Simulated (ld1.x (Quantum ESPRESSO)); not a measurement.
**Pseudopotential generation for Yb (Z = 70): ultrasoft, PBE, fully relativistic.**

| Item | Value |
| --- | --- |
| Element | Yb |
| Generator | ld1.x (Quantum ESPRESSO) 7.5 |
| Type | ultrasoft |
| Functional | PBE |
| Relativity | fully relativistic |
| Frozen core | [Kr] 4d10 4f13 |
| Valence charge | 11 |
| Reference configuration | 5s2 5p6 5d1 6s1 6p0 (charge +1) |
| Partial waves | 5s (bound): rcut 1.55, rcutus 1.75 bohr; 6s (bound): rcut 1.55, rcutus 1.75 bohr; 5p (bound): rcut 2.45, rcutus 2.90 bohr; 6p (bound, empty): rcut 2.45, rcutus 2.90 bohr; 5d (bound): rcut 2.75, rcutus 3.55 bohr; 5d channel at 0.05 Ry: rcut 2.75, rcutus 3.55 bohr |
| Local potential | all-electron potential smoothed inside 1.50 bohr (lloc = -2) |
| Core correction | Bessel-smoothed model core inside 0.85 bohr |
| Augmentation charge | PSQ, radius 1.10 bohr |

Open shells are filled in proportion to 2j + 1 (rel_dist='average').

All-electron outer shells of the reference configuration (PBE, scalar-relativistic, ld1.x):

```tsv
shell	level (eV)	outermost node (bohr)	outermost maximum (bohr)
5s	-66.01	0.58	1.07
5p	-37.69	0.62	1.22
4f	-16.27	–	0.48
6s	-10.07	1.43	2.97
5d	-7.96	0.70	1.80
6p	-5.98	1.73	3.86
```

(1) Is the overlap operator S = 1 + Σ q|β⟩⟨β| positive definite (Bessel basis up to 400 Ry)?

## Answers

(1) No: its lowest eigenvalue is -17.542, in the d3/2 channel, so the generalised eigenproblem breaks down once the basis is large enough.

Its largest configuration-test error is -35 meV (5s2 5p6 5d1 6s2 6p0). Test run stopped at test 3 of 7 (negative rho), 1 before it not solved. Not counted: 5s2 5p6 5d1 6s0 6p0 (solver errors, printed error -4.8 eV).

The ghost test of this file was not conclusive. Its overlap operator is not positive definite in a basis up to 400 Ry (lowest eigenvalue d3/2 -17.54, d5/2 -10.09), so the file is unfit for use: the generalised eigenproblem breaks down once the basis is large enough, and its test numbers describe a broken file.

The calculation behind this took 3.8 s (wall time) on one thread (processor not recorded).
